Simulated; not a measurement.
A set of 12 reactions (ligand exchange), with CCSD(T)/CBS values in kJ/mol:

```csv
reaction,ΔE
`C[O][GeH]([F])[Cl]` + CH₃NH₂ → `C[NH][GeH]([F])[O]C` + HCl,45.7
`[Cl][In]([Cl])[SeH]` + HBr → `[Cl][In]([Cl])[Br]` + H₂Se,-12.0
`CS[SiH](O)S` + H–F → `CS[SiH](O)F` + H₂S,-83.6
`[CH3][Sn]([OH])([F])[Cl]` + HBr → `[OH][Sn]([F])([Cl])[Br]` + CH₄,-90.0
`CC1[SiH2]N1[SiH3]` + `CN[SiH2]F` → `CN([SiH3])[SiH2]F` + `CC1N[SiH2]1`,16.9
`CN[SiH](O)O` + `C[SiH2]N` → `C[SiH2]N[SiH](O)O` + CH₃NH₂,-10.6
`O/C(Cl)=C/[SiH3]` + `[OH][Cd][F]` → `[F][Cd][O][SiH3]` + `C=C(O)Cl`,-89.8
`Cl[SiH2][SiH]1CC1` + HBr → `Br[SiH]1CC1` + `[SiH3]Cl`,-82.0
`C[SiH2]B(F)F` + HCl → `C[SiH2]B(F)Cl` + H–F,57.1
`B[Si](O)([SiH3])Cl` + HBr → `O[Si]([SiH3])(Cl)Br` + BH₃,-134.3
`CS[SiH](O)S` + NH₃ → `CS[SiH](N)O` + H₂S,3.6
`N[SiH](C=O)CCl` + H–F → `N[SiH](F)CCl` + `C=O`,-162.9
```

Isolated molecules relaxed with PBE0-D4/def2-TZVP; ΔE leaves out vibrations. CBS: MP2 limit from def2 TZ/QZ plus the TZ coupled-cluster correction, frozen cores. This one scheme is used for every species. DFT in def2-TZVPP. B3LYP here is the variant with VWN-RPA as its local correlation; programs differ in this. Elements past krypton have def2 core potentials. For Br, Cd, Ge, In, Se, Sn outer-core shells are correlated without core-valence functions, which leaves a few kJ/mol of doubt a bond. Scalar relativity is left out up to krypton. Each species was taken in one conformer, which may not be the lowest. Close contacts that the SMILES don't draw, and that count in the energies: Cl···B 2.33 Å in `B[Si](O)([SiH3])Cl`.

Give the mean, mean absolute and largest difference (level minus CCSD(T)/CBS, kJ/mol) for: PBE-D4, B2PLYP, PBE, r2SCAN, PBE0, B3LYP, HF/def2-TZVPP, SCS-MP2/def2-TZVPP, CCSD/def2-TZVPP, HF/def2-QZVPP, SCS-MP2/def2-QZVPP, HF/CBS(def2), MP2/CBS(def2), CCSD/CBS(def2). (Best estimate.)

The program gave:
| level | mean | mean absolute | largest |
| --- | --- | --- | --- |
| PBE-D4 | 9.3 | 9.9 | 32.9 |
| B2PLYP | -1.0 | 4.7 | -10.5 |
| PBE | 8.4 | 8.5 | 34.7 |
| r2SCAN | 2.2 | 4.9 | 15.5 |
| PBE0 | 4.6 | 4.8 | 19.1 |
| B3LYP | -0.2 | 6.7 | -15.1 |
| HF/def2-TZVPP | -12.5 | 20.5 | -39.1 |
| SCS-MP2/def2-TZVPP | -2.5 | 4.4 | -9.8 |
| CCSD/def2-TZVPP | -1.4 | 4.2 | -10.1 |
| HF/def2-QZVPP | -13.1 | 21.3 | -39.3 |
| SCS-MP2/def2-QZVPP | -3.0 | 4.2 | -11.5 |
| HF/CBS(def2) | -13.2 | 21.4 | -39.3 |
| MP2/CBS(def2) | -0.9 | 4.0 | -11.3 |
| CCSD/CBS(def2) | -2.0 | 3.1 | -6.5 |

The largest T1 diagnostic in the set is 0.017, for `[OH][Cd][F]` (customary mark 0.02).

CCSD(T)/CBS is a level of theory with its own doubt, and the functionals carry their triple-zeta basis error, so these figures describe this set and don't rank the functionals.

Wall times of runs on species here (2 to 15 atoms): PBE-D4/def2-TZVPP single point (39 runs), 0.2 to 14 s each on 2 to 4 threads, plus one NVIDIA H100 GPU for 3 of the runs; PBE0-D4/def2-TZVPP single point (39 runs), 0.15 to 13 s each on 2 to 4 threads, plus one NVIDIA H100 GPU for 3 of the runs; CCSD(T)/def2-QZVPP single point (10 runs), 0.75 to 24 s each on 2 threads; PBE0-D4/def2-TZVP relaxation (38 runs), 0.6 s to 3.7 min each on 2 to 4 threads, plus one NVIDIA H100 GPU for 3 of the runs; PBE0-D4/def2-TZVP vibrational analysis (23 runs), 1.2 s to 4.7 min each on 2 to 4 threads; CCSD(T)/def2-TZVPP single point (39 runs), 0.25 s to 11 min each on 2 to 4 threads, plus one NVIDIA H100 GPU for 4 of the runs. They ran on various AMD EPYC, Arm Neoverse and Intel Xeon processors (where recorded). Some hosts and some GPUs were shared, and the program was a development build.
